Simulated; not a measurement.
The numbers below are computed, except where a source is named.
All-electron atom: Db II in [Rn] 5f14 6d2 7s2.

Code: a radial shooting solver on a logarithmic mesh with Libxc functionals. Model: Dirac Kohn-Sham, BLYP, spin-unpolarised, spherical densities, finite nucleus; open shells fill j = l - 1/2 first; Fermi nuclear charge, rms radius 5.96 fm (estimated from 0.836 A^(1/3) + 0.57 fm).

Energy parts (eV):
total: -1080852.00
kinetic: 1445661.19
electron-nucleus: -2902757.27
Hartree: 393074.76
exchange-correlation: -16830.69

Orbitals (lengths in bohr, moments of r in powers of bohr; r(max) is where P^2 peaks):
| orbital | occ. | eigenvalue (eV) | r(max) | <r^2> | small-component weight |
|---|---|---|---|---|---|
| 1s1/2 | 2 | -161094.8 | 0.006218 | 0.0001759 | 1.75e-01 |
| 2s1/2 | 2 | -31746.43 | 0.03911 | 0.002528 | 4.24e-02 |
| 2p1/2 | 2 | -30827.21 | 0.02654 | 0.001673 | 4.28e-02 |
| 2p3/2 | 4 | -23254.12 | 0.03734 | 0.002824 | 3.39e-02 |
| 3s1/2 | 2 | -8345.889 | 0.1115 | 0.01652 | 1.48e-02 |
| 3p1/2 | 2 | -7907.709 | 0.1021 | 0.01457 | 1.49e-02 |
| 3p3/2 | 4 | -6103.981 | 0.1232 | 0.02056 | 1.22e-02 |
| 3d3/2 | 4 | -5416.416 | 0.09368 | 0.01516 | 1.21e-02 |
| 3d5/2 | 6 | -5084.424 | 0.09902 | 0.01671 | 1.15e-02 |
| 4s1/2 | 2 | -2293.054 | 0.2470 | 0.07478 | 5.65e-03 |
| 4p1/2 | 2 | -2084.221 | 0.2417 | 0.07317 | 5.57e-03 |
| 4p3/2 | 4 | -1584.007 | 0.2809 | 0.09803 | 4.54e-03 |
| 4d3/2 | 4 | -1256.439 | 0.2671 | 0.09432 | 4.32e-03 |
| 4d5/2 | 6 | -1170.527 | 0.2777 | 0.1017 | 4.09e-03 |
| 4f5/2 | 6 | -739.0682 | 0.2295 | 0.08960 | 3.74e-03 |
| 4f7/2 | 8 | -714.5337 | 0.2340 | 0.09291 | 3.65e-03 |
| 5s1/2 | 2 | -555.1631 | 0.4975 | 0.2982 | 2.04e-03 |
| 5p1/2 | 2 | -465.7510 | 0.5050 | 0.3138 | 1.94e-03 |
| 5p3/2 | 4 | -330.3962 | 0.5814 | 0.4205 | 1.53e-03 |
| 5d3/2 | 4 | -199.8600 | 0.6088 | 0.4942 | 1.30e-03 |
| 5d5/2 | 6 | -180.1440 | 0.6319 | 0.5361 | 1.21e-03 |
| 5f5/2 | 6 | -32.8799 | 0.7160 | 0.9426 | 7.46e-04 |
| 5f7/2 | 8 | -29.5463 | 0.7311 | 1.003 | 7.10e-04 |
| 6s1/2 | 2 | -91.1741 | 1.025 | 1.386 | 5.22e-04 |
| 6p1/2 | 2 | -62.7646 | 1.096 | 1.673 | 4.32e-04 |
| 6p3/2 | 4 | -40.0704 | 1.309 | 2.489 | 2.89e-04 |
| 6d3/2 | 2 | -11.0772 | 1.734 | 5.795 | 1.24e-04 |
| 6d5/2 | 0 | -9.7644 | 1.852 | 6.726 | 1.05e-04 |
| 7s1/2 | 2 | -13.1038 | 2.554 | 9.628 | 7.16e-05 |

The highest occupied level is 6d3/2 at -11.077 eV. For comparison, the ionisation energy in NIST's Atomic Spectra Database is 14 eV (theoretical). In exact Kohn-Sham theory the highest level is minus the ionisation energy, but local and semilocal functionals leave it too shallow, through self-interaction and a potential that decays too fast; potentials with the right tail come closer. Summed over all electrons, <r^2> = 71.98 bohr^2, which gives a Langevin (diamagnetic) susceptibility term of -57 x 10^-6 cm^3/mol. The electron density at the nucleus is 1.879e+07 e/bohr^3. The density falls to 0.001 e/bohr^3 at r = 4.51 bohr.

Beside tabulated values, note that spin-unpolarised runs miss the spin-polarisation part of the exchange energy of open shells.

Run time: the run behind this took 0.2 s of wall time on one thread (processor not recorded).
